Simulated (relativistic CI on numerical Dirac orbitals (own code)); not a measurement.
# Electric-dipole lines of Fl IV

Computed by Dirac-Coulomb-Breit CI, orbitals from a KLI potential per configuration, model QED (radiative potential, 1s self-energy scaled to tabulated hydrogen-like ionisation energies up to Z = 110 and extrapolated), valence Slater integrals scaled by 0.85, P86 correlation energy added to each configuration (own radial code, finite nucleus).

CI space (outside the closed core [Rn] 5f14): 6d10 7s, 6d9 7s2, 6d10 7p, 6d10 7d, 6d9 7s 7p, 6d9 7s 6f, 6d10 7f, 6d10 8s, 6d10 8p, 6d10 6f, 6d9 7s 8s, 6d9 7s 7d, 6d9 7s 8p, 6d10 9s, 6d10 8d, 6d10 9p, 6d10 5g, 6d9 7s 9s, 6d10 10s, 6d10 9d, 6d9 7s 8d, 6d10 8f, 6d9 7s 9p, 6d9 7s 5g. Double excitations out of closed p, d and f shells are left out; levels of such configurations are missing from the list, as are those of other unlisted configurations, and high levels can miss mixing partners.

```
λ vac (nm)                    Lower                    Upper   A (s⁻¹)  log gf  S velocity/length
    30.637       6d10 7s 2S_1/2 [1]  6d9 7s 9p 2P°_1/2 [202]  7.54e+10    0.33               0.64
    30.823       6d10 7s 2S_1/2 [1]  6d9 7s 9p 2D°_3/2 [199]  3.50e+10    0.30               0.67
    30.921       6d10 7s 2S_1/2 [1]  6d9 7s 6f 2P°_3/2 [198]  1.09e+11    0.80               0.65
    31.233       6d10 7s 2S_1/2 [1]  6d9 7s 6f 2P°_1/2 [183]  8.60e+10    0.40               0.68
    31.619       6d10 7s 2S_1/2 [1]  6d9 7s 9p 2P°_3/2 [176]  2.05e+10    0.09               0.80
    35.521       6d10 7s 2S_1/2 [1]  6d9 7s 6f 2D°_3/2 [105]  3.02e+10    0.36               0.65
    57.843       6d10 7s 2S_1/2 [1]   6d9 7s 7p 2P°_3/2 [20]  6.99e+09    0.15               0.56
    65.006       6d9 7s2 2D_3/2 [3]   6d9 7s 7p 2D°_3/2 [29]  1.49e+10    0.58               0.75
    65.712       6d9 7s2 2D_5/2 [2]   6d9 7s 7p 2D°_5/2 [21]  1.34e+10    0.72               0.75
    66.111    6d9 7s 7p 4P°_5/2 [5]    6d9 7s 7d 4D_5/2 [39]  5.05e+09    0.30               0.90
    66.545       6d9 7s2 2D_3/2 [3]   6d9 7s 7p 2F°_5/2 [27]  1.24e+10    0.69               0.79
    66.714    6d9 7s 7p 4F°_3/2 [9]    6d9 7s 7d 4G_5/2 [92]  6.92e+09    0.44               0.85
    66.778       6d9 7s2 2D_5/2 [2]   6d9 7s 7p 2P°_3/2 [20]  1.26e+10    0.53               0.76
    66.944       6d9 7s2 2D_3/2 [3]   6d9 7s 7p 2P°_1/2 [26]  1.37e+10    0.26               0.79
    67.519    6d9 7s 7p 4P°_5/2 [5]    6d9 7s 7d 4S_3/2 [37]  6.84e+09    0.27               0.80
    67.526       6d9 7s2 2D_5/2 [2]   6d9 7s 7p 2F°_7/2 [19]  1.28e+10    0.85               0.79
    68.834    6d9 7s 7p 2F°_5/2 [7]    6d9 7s 7d 2F_7/2 [50]  4.18e+09    0.38               0.87
    69.056   6d9 7s 7p 2F°_5/2 [10]   6d9 7s 7d 2G_7/2 [106]  4.16e+09    0.38               0.91
    69.869       6d10 7s 2S_1/2 [1]     6d10 7p 2P°_3/2 [13]  4.57e+09    0.13               0.55
    70.215    6d9 7s 7p 4F°_7/2 [6]    6d9 7s 7d 4F_7/2 [40]  4.05e+09    0.38               0.90
    70.891    6d9 7s 7p 4F°_7/2 [6]    6d9 7s 7d 2G_9/2 [38]  6.57e+09    0.69               0.87
    73.027      6d10 7p 2P°_1/2 [4]      6d10 7d 2D_3/2 [30]  6.03e+09    0.28               0.87
    107.20   6d9 7s 7p 4F°_9/2 [14]   6d9 7s 7d 4G_11/2 [42]  4.70e+09    0.99               0.82
    108.52   6d9 7s 7p 2F°_7/2 [25]   6d9 7s 7d 2G_9/2 [111]  4.52e+09    0.90               0.83
    112.68   6d9 7s 7p 4D°_7/2 [16]    6d9 7s 7d 4F_9/2 [47]  2.06e+09    0.59               0.82
    122.72   6d9 7s 7p 2F°_7/2 [19]    6d9 7s 7d 2G_9/2 [54]  2.44e+09    0.74               0.90
    130.61   6d9 7s 7p 4F°_9/2 [14]    6d9 7s 8s 4D_7/2 [32]  1.86e+09    0.58               0.76
    165.95  6d9 7s 6f 4H°_13/2 [63]  6d9 7s 5g 4I_15/2 [186]  2.09e+09    1.14               0.74
    182.47     6d10 6f 2F°_7/2 [41]     6d10 5g 2G_9/2 [129]  1.37e+09    0.84               1.00
    233.06    6d9 7s 8s 4D_7/2 [32]   6d9 7s 8p 4F°_9/2 [79]  7.29e+08    0.77               0.89
```

Terms are leading LS components. Brackets give the number of a level in order of energy, since labels repeat. The list gives strong lines, with weight on those to low levels, and without lines across small gaps between configurations, and without 38 lines that miss the measured interval by over 3.5 %, start from a term whose rates miss tabulated ones by over 60 %, have gauges far apart or, lacking measured levels, span too small a gap for the errors found; lines with a level outside our table were not tested and can miss by more. Levels whose partners in the same complex of configurations lie outside the list can be far off, and so can their lines. Rates are taken at the computed energies, electric ones in the length gauge. A velocity-to-length ratio far from 1 marks an uncertain rate.

Correlation outside the listed configurations is missing or only estimated: errors of thousands of cm⁻¹ between configurations and terms are usual at this charge. Rates and lifetimes follow the computed energies and can be off by large factors. The fine structure of a lone outer electron comes out too small, for d and f at times inverted, and misplaced configurations move strength between like terms.

LS names give the leading component of a level, which can be under half, so a name can repeat, a term be missing and a line seem to break the LS rules.

The run behind this took 4.5 s on one thread of Arm Neoverse V1. The host was shared with other jobs, which can slow a run.
